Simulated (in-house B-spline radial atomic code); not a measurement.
A run on Nd⁻ that did not converge. Method: scalar-relativistic (X2C) PBE0, spin-polarised, spherical fractional occupations, Fermi nucleus of rms radius 4.9123 fm; computed with a B-spline radial code for spherical atoms.

Command:
```bash
python run_scf.py task.json out
```
Settings (nuclear radius in fm, mass in u):
```
Z                60
configuration    [Xe] 4f5 6s2
hamiltonian      x2c
method           pbe0
spin_polarised   True
nucleus          fermi
rms_radius       4.9123
atomic_mass      141.90773
speed_of_light   137.035999084
```

First and last ten iterations of the last attempt (damped for 15 steps, keeping 80 % of the old Fock matrix, then DIIS):
```
 iter        energy (Eh)    residual
    1       -9609.711120    5.14e-01
    2       -9605.982916    6.92e-01
    3       -9614.543754    4.37e-01
    4       -9618.950794    2.64e-01
    5       -9621.085142    1.54e-01
    6       -9622.050622    9.48e-02
    7       -9622.457904    5.36e-02
    8       -9616.000537    2.15e-01
    9       -9621.540085    1.27e-01
   10       -9622.276542    7.39e-02
  111       -9622.534619    4.54e-02
  112       -9622.556736    4.34e-02
  113       -9622.644455    2.70e-02
  114       -9615.607445    2.27e-01
  115       -9615.535118    2.27e-01
  116       -9615.500841    2.27e-01
  117       -9615.643942    2.24e-01
  118       -9615.636083    2.24e-01
  119       -9614.700244    2.25e-01
  120       -9615.531993    2.25e-01
 not converged after 120 iterations
```

The smallest residual met was 2.2e-02; the threshold is about 6e-07. No energy from this run should be used.Radii and densities under X2C are those of the two-component orbitals, without the picture-change correction, which makes inner s shells of heavy atoms about 5 % too small.

Run time: the calculation behind this lasted 5.5 s of wall time on one thread (processor not recorded).
